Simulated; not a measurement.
A set of 12 reactions (group exchange), with CCSD(T)/CBS values in kJ/mol:

```tsv
reaction	ΔE
`C#C[SiH2][AlH][SiH3]` + `BC=C` → `B/C=[CH]/[AlH][SiH3]` + `C#C[SiH3]`	17.4
`B/C=C(/C)F` + `BC(C)(C)O` → `BC(B)(C)O` + `C/C=C(/C)F`	50.7
`FCC([SiH3])Cl` + `[F][Al]([F])[Cl]` → `[F][Al]([SiH3])[Cl]` + `FCC(F)Cl`	230.8
`C#[C][GeH]([CH3])[CH3]` + `[CH3][GaH2]` → `C#[C][GaH][CH3]` + `[CH3][GeH2][CH3]`	-24.0
`B[SiH](B)O` + `C#CC[SiH3]` → `BC([SiH3])C#C` + `B[SiH2]O`	-39.3
`BS[SiH2]BC` + `[F][Zn][CH2]Cl` → `B[CH](Cl)[Zn][F]` + `CB[SiH2]S`	47.1
`O=CB[SiH2]F` + GeH₄ → `O=C[BH][GeH3]` + `F[SiH3]`	-13.5
`O=CBBr` + `COC(C)=N` → `COBBr` + `CC(=N)C=O`	-144.9
`S[SiH]1C[SiH2]1` + `[AlH3]` → `[AlH2][SiH]1C[SiH2]1` + H₂S	1.1
`C[B](Cl)[InH2]` + `C[SiH3]` → `[SiH3][CH2][InH2]` + `CBCl`	-5.7
`B[O][AlH][NH2]` + `O[SiH3]` → `[NH2][AlH][SiH2]O` + `BO`	146.6
`B[CH2][GeH2][F]` + `FC([SiH3])Cl` → `B[SiH2]C(F)Cl` + `[CH3][GeH2][F]`	39.2
```

Computed with an electronic-structure code on PBE0-D4/def2-TZVP structures; ΔE is electronic, products minus reactants. CCSD(T)/CBS is the MP2 limit (def2-TZVPP, def2-QZVPP) plus CCSD(T) − MP2 in def2-TZVPP, frozen cores. This one scheme is used for every species. Double bonds are as drawn, so ΔE can hold a change between cis and trans. Functionals use def2-TZVPP. def2 core potentials past Kr. For Br, Ga, Ge, In outer-core shells are correlated without core-valence functions, which leaves a few kJ/mol of doubt a bond. Scalar relativity is left out up to krypton. One conformer a species, not always the lowest. Close contacts that the SMILES don't draw, and that count in the energies: O···B 1.66 Å in `BC(C)(C)O`; B···O 1.95 Å in `O=CB[SiH2]F`.

Q: Give the mean, mean absolute and largest difference (level minus CCSD(T)/CBS, kJ/mol) for: PBE-D4, r2SCAN-D4, PBE0-D4, PBE, r2SCAN, PBE0, HF/def2-TZVPP, SCS-MP2/def2-TZVPP, CCSD/def2-TZVPP, CCSD(T)/def2-TZVPP, MP2/def2-QZVPP, HF/CBS(def2), MP2/CBS(def2), CCSD/CBS(def2). (An estimate is asked.)

A: The calculation gave: 
```tsv
level	mean	mean absolute	largest
PBE-D4	-1.9	13.9	-36.7
r2SCAN-D4	1.7	6.7	24.8
PBE0-D4	-1.2	10.1	-28.1
PBE	-2.5	13.7	-41.3
r2SCAN	1.5	6.6	24.0
PBE0	-1.7	9.9	-32.0
HF/def2-TZVPP	2.5	13.8	-44.5
SCS-MP2/def2-TZVPP	1.7	6.3	-13.7
CCSD/def2-TZVPP	-0.1	2.8	-9.2
CCSD(T)/def2-TZVPP	-0.3	1.8	-6.0
MP2/def2-QZVPP	2.4	5.5	18.4
HF/CBS(def2)	2.9	13.4	-44.8
MP2/CBS(def2)	2.5	5.5	19.7
CCSD/CBS(def2)	0.3	2.3	-8.8
```

The largest T1 diagnostic in the set is 0.019, for `O=CB[SiH2]F` (customary mark 0.02).

CCSD(T)/CBS is a level of theory with its own doubt, and the functionals carry their triple-zeta basis error, so these figures describe this set and don't rank the functionals.

Wall times of runs on species here (3 to 14 atoms): PBE-D4/def2-TZVPP single point (48 runs), 0.2 to 17 s each on 2 to 4 threads, plus one NVIDIA H100 GPU for one of the runs; r2SCAN-D4/def2-TZVPP single point (48 runs), 0.45 to 14 s each on 2 to 4 threads, plus one NVIDIA H100 GPU for one of the runs; CCSD(T)/def2-QZVPP single point (8 runs), 4.9 to 52 s each on 2 to 4 threads, plus one NVIDIA H100 GPU for 2 of the runs; PBE0-D4/def2-TZVP vibrational analysis (39 runs), 2.9 s to 6.6 min each on 2 to 4 threads, plus one NVIDIA H100 GPU for one of the runs. They ran on various AMD EPYC, Arm Neoverse and Intel Xeon processors (where recorded). Some hosts and some GPUs were shared, so the times are rough. The program was a development build.
